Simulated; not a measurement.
Pa17+, configuration [Xe] 4f14 5d6.

All-electron calculation, scalar-relativistic Kohn-Sham, r2SCAN, spin-polarised, spherical densities, finite nucleus; open shells are filled with parallel spins first (spin-orbit coupling, left out, can overturn this in heavy ions); meta-GGA in the generalised Kohn-Sham scheme; Fermi nuclear charge, rms radius 5.6995 fm. Program: a radial shooting solver on a logarithmic mesh with Libxc functionals.

Energy parts (hartree):
part                       energy
total                 -27101.8328
kinetic                31708.8750
electron-nucleus      -67558.6427
Hartree                 9198.8546
exchange-correlation    -450.9197

Orbitals (lengths in bohr, moments of r in powers of bohr; r(90%) holds 90 % of the orbital's charge):
orbital  occ.  eigenvalue (hartree)      <r^2>  <1/r>  r(90%)      <r>
1s down     1             -4165.581  0.0002702  120.2  0.0257  0.01388
1s up       1             -4165.580  0.0002702  120.2  0.0257  0.01388
2s up       1             -786.9072   0.004040  28.36  0.0910  0.05826
2s down     1             -786.8545   0.004039  28.36  0.0910  0.05825
2p up       3             -658.4862   0.003591  23.82  0.0885  0.05412
2p down     3             -658.4424   0.003591  23.82  0.0885  0.05412
3s up       1             -207.4426    0.02583  10.48   0.221   0.1501
3s down     1             -207.4322    0.02583  10.48   0.221   0.1501
3p up       3             -171.5514    0.02759  9.194   0.231   0.1541
3p down     3             -171.5371    0.02758  9.194   0.231   0.1541
3d up       5             -139.7552    0.02298  8.532   0.217   0.1402
3d down     5             -139.7212    0.02298  8.531   0.217   0.1402
4s up       1             -61.60292     0.1193  4.568   0.465   0.3253
4s down     1             -61.56388     0.1194  4.564   0.465   0.3254
4p up       3             -49.79973     0.1385  4.039   0.504   0.3493
4p down     3             -49.76784     0.1385  4.036   0.504   0.3494
4d up       5             -37.66652     0.1512  3.649   0.536   0.3626
4d down     5             -37.62526     0.1510  3.649   0.536   0.3625
4f up       7             -24.77269     0.1509  3.307   0.556   0.3592
4f down     7             -24.72375     0.1503  3.310   0.555   0.3586
5s up       1             -22.37493     0.4983  2.085   0.938   0.6689
5s down     1             -22.16651     0.4948  2.099   0.936   0.6664
5p up       3             -18.59280     0.6078  1.840    1.04   0.7380
5p down     3             -18.35072     0.6049  1.849    1.04   0.7359
5d up       5             -14.38646     0.7648  1.603    1.18   0.8254
5d down     1             -14.12807     0.7648  1.607    1.18   0.8250

The highest occupied level is 5d down at -384.44 eV. Spin moment in Bohr magnetons: 4.

Cost: the calculation behind this took 0.26 s of wall time on one thread (processor not recorded).
